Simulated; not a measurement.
Oligo(ethylene): PBE0-D4/def2-TZVP single points on relaxed structures, gas phase. A negative affinity means that the extra electron isn't bound at that geometry and level; within about 0.2 eV of zero the sign isn't settled. Binding counts from free atoms in the multiplicity of their measured ground term, without zero-point energy. Sets without diffuse functions give affinities that are too small. A dash marks a value that wasn't run or was left out as unsound. The structures are stationary points that may keep the symmetry of their start. Remarks come from the PBE and PBE0 runs and from stability tests at other levels; not every state was tested. A HOMO above zero means that the electron is unbound at that level and held by the basis, or that self-interaction error raises the level; the energy of removing that electron tells which. HOMO above LUMO (over both spins in singlets and doublets, within one spin in higher multiplets; at PBE or PBE0), or a gap under 0.15 eV within one spin, warns that the state may not be the lowest or that an electron is smeared out.

| species | atoms | state | geometry | HOMO (eV) | LUMO (eV) | gap (eV) | vertical IE (eV) | vertical EA (eV) | binding per atom (eV) | point group (within 0.1 Å) | remarks |
| --- | --- | --- | --- | --- | --- | --- | --- | --- | --- | --- | --- |
| CCCCCCCCCC | 32 | singlet | PBE-D4/def2-SVP | -8.53 | 1.18 | 9.71 | 10.07 | -2.28 | 4.18 | – | gap within one spin near zero at PBE or PBE0 (+1 doublet), HOMO above zero (-1 doublet), gap within one spin near zero at PBE or PBE0 (-1 doublet), HOMO above LUMO (-1 doublet) |
| CCCCCCCCCCCC | 38 | singlet | PBE-D4/def2-SVP | -8.34 | 1.11 | 9.45 | – | – | 4.19 | – | gap within one spin near zero at PBE or PBE0 (+1 doublet), HOMO above zero (-1 doublet), gap within one spin near zero at PBE or PBE0 (-1 doublet), HOMO above LUMO (-1 doublet) |

Question: Estimate the rows for CCCCCCCCCCCCCC (singlet, PBE-D4/def2-SVP geometry).

Answer: 
```tsv
species	atoms	state	geometry	HOMO (eV)	LUMO (eV)	gap (eV)	vertical IE (eV)	vertical EA (eV)	binding per atom (eV)	point group (within 0.1 Å)	remarks
CCCCCCCCCCCCCC	44	singlet	PBE-D4/def2-SVP	-8.44	1.05	9.49	9.77	-1.99	4.21	–	gap within one spin near zero at PBE or PBE0 (+1 doublet), HOMO above zero (-1 doublet), gap within one spin near zero at PBE or PBE0 (-1 doublet)
```

The gap (eV) runs from 9.45 (CCCCCCCCCCCC) to 9.71 (CCCCCCCCCC). The binding per atom (eV) runs from 4.18 (CCCCCCCCCC) to 4.21 (CCCCCCCCCCCCCC).

Wall time of the runs with 32 to 44 atoms in the input, where recorded: PBE-D4/def2-SVP relaxation (3 runs), 15 to 21 s each on 2 to 4 threads, plus one NVIDIA H100 GPU for one of the runs; PBE0-D4/def2-TZVP single point (9 runs), 6.5 s to 4.3 min each on 2 to 4 threads, plus one NVIDIA H100 GPU for 4 of the runs. They ran on 2 to 4 threads of AMD EPYC 7R13 or Arm Neoverse V1, plus one NVIDIA H100 GPU for 5 of the runs. Launch command of the longest: `dft run in.yaml --threads 4 --pin off --events-out ev --progress --plain --max-ram 9574MiB`. This isn't a like-for-like benchmark. The hosts and some GPUs were shared, and the program was a development build.
